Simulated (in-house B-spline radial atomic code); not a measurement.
Atomic self-consistent-field run: Fm VII (Fm6+). Computed with a radial B-spline atomic code at the basis-set limit: Dirac-Kohn-Sham LDA PW92, spherical fractional occupations, Fermi nucleus of rms radius 5.88517 fm.

Command:
```bash
python run_scf.py task.json out
```
Settings (nuclear radius in fm, mass in u):
```
Z                100
configuration    [Rn] 5f8
hamiltonian      dirac
method           lda,pw
spin_polarised   False
nucleus          fermi
rms_radius       5.88517
atomic_mass      257.09511
speed_of_light   137.035999084
```

Output (hartree, bohr):
```
 radial grid: 68 intervals, B-splines of order 8, outer radius 28.6567 bohr

 iter        energy (Eh)    residual
    1      -34826.389192    2.27e+00
    2      -34843.993958    7.64e-01
    3      -34855.224911    1.93e-01
    4      -34855.815436    6.18e-02
    5      -34855.868601    2.56e-02
    6      -34855.877834    4.38e-03
    7      -34855.878028    1.82e-03
    8      -34855.878131    1.14e-04
    9      -34855.878132    2.01e-06
   10      -34855.878132    4.80e-08

 total energy                    -34855.87813
 kinetic                           44845.6104
 electron-nucleus                 -91706.1492
 Hartree                           12544.9942
 exchange-correlation               -540.3335

 first-order corrections (not in the total)
   Gaunt                            57.2672
   retardation                      -5.9749
   frequency dependence             -1.4915
   self-energy                      49.2262
   Uehling                         -14.0857
   Wichmann-Kroll                    0.8180
   recoil                            0.0402

 orbital      occ     eigenvalue          <r>       <r^2>       <1/r>       r_max    small
 1s1/2      2.000     -5222.9781    0.0120159 0.000205443     143.288    0.006928  1.55e-01
 2s1/2      2.000     -1010.5398    0.0495104  0.00298054     36.9911     0.04257  3.72e-02
 2p1/2      2.000      -979.2299    0.0395181  0.00200588     37.0785     0.02952  3.75e-02
 2p3/2      4.000      -764.6246    0.0508982  0.00316096     25.1137     0.03956  3.05e-02
 3s1/2      2.000      -264.1328     0.129495    0.019367     13.3119      0.1208  1.29e-02
 3p1/2      2.000      -249.4122     0.120882   0.0171988     13.2504      0.1111  1.29e-02
 3p3/2      4.000      -198.9005     0.141234    0.023221     10.0688      0.1308  1.08e-02
 3d3/2      4.000      -175.5739     0.121143   0.0172288     9.97569     0.09982  1.07e-02
 3d5/2      6.000      -165.8604     0.126992   0.0188046     9.39483      0.1049  1.03e-02
 4s1/2      2.000       -72.7929     0.279334   0.0882849     5.71583      0.2677  4.85e-03
 4p1/2      2.000       -65.9129     0.276042   0.0869436     5.61538      0.2626  4.76e-03
 4p3/2      4.000       -52.1861     0.314961    0.112703     4.52124         0.3  3.95e-03
 4d3/2      4.000       -41.2732     0.308488    0.109626     4.35146      0.2865  3.74e-03
 4d5/2      6.000       -38.8350     0.319616    0.117434     4.14579      0.2968  3.55e-03
 5s1/2      2.000       -19.2420     0.566163     0.35862     2.60596      0.5437  1.70e-03
 5p1/2      2.000       -16.3798     0.582225    0.380923      2.4979      0.5541  1.60e-03
 5p3/2      4.000       -12.7757     0.662423    0.492533     2.08018      0.6281  1.30e-03
 4f5/2      6.000       -24.4448     0.302126    0.106087     3.90977      0.2473  3.21e-03
 4f7/2      8.000       -23.7670     0.307425    0.109686     3.83281      0.2517  3.14e-03
 5d3/2      4.000        -8.5560     0.719946    0.587802     1.86945      0.6633  1.09e-03
 5d5/2      6.000        -8.0143      0.74633    0.631482     1.78808      0.6862  1.02e-03
 6s1/2      2.000        -5.1234      1.19204      1.5806     1.14045       1.115  4.63e-04
 6p1/2      2.000        -4.1895      1.28966     1.85514     1.04165        1.19  3.95e-04
 6p3/2      4.000        -3.4822      1.48006     2.43776    0.879073       1.367  3.05e-04
 5f5/2      3.429        -3.2960     0.957186     1.07346     1.36117      0.7944  6.26e-04
 5f7/2      4.571        -3.2058     0.977025     1.11855     1.33095      0.8089  6.03e-04

 Slater integrals (Eh)
   F0(6p1/2,6p1/2)               0.696493
   F0(6p1/2,6p3/2)               0.645152
   G2(6p1/2,6p3/2)               0.326609
   F0(6p1/2,5f5/2)               0.777701
   G2(6p1/2,5f5/2)               0.236485
   F0(6p1/2,5f7/2)               0.773016
   G4(6p1/2,5f7/2)               0.182292
   F0(6p3/2,6p3/2)               0.606998
   F2(6p3/2,6p3/2)               0.335478
   F0(6p3/2,5f5/2)               0.701541
   F2(6p3/2,5f5/2)               0.294143
   G2(6p3/2,5f5/2)               0.156574
   G4(6p3/2,5f5/2)               0.122678
   F0(6p3/2,5f7/2)               0.698204
   F2(6p3/2,5f7/2)               0.297445
   G2(6p3/2,5f7/2)               0.163974
   G4(6p3/2,5f7/2)               0.127529
   F0(5f5/2,5f5/2)               0.943967
   F2(5f5/2,5f5/2)               0.478664
   F4(5f5/2,5f5/2)               0.316607
   F0(5f5/2,5f7/2)               0.934260
   F2(5f5/2,5f7/2)               0.473642
   F4(5f5/2,5f7/2)               0.313161
   G2(5f5/2,5f7/2)               0.472797
   (list cut)
```

Cost of the run: 2.1 s on 1 thread of Arm Neoverse V2 (shared host).

For the Dirac Hamiltonian the kinetic term is c α·p + (β - 1)c².
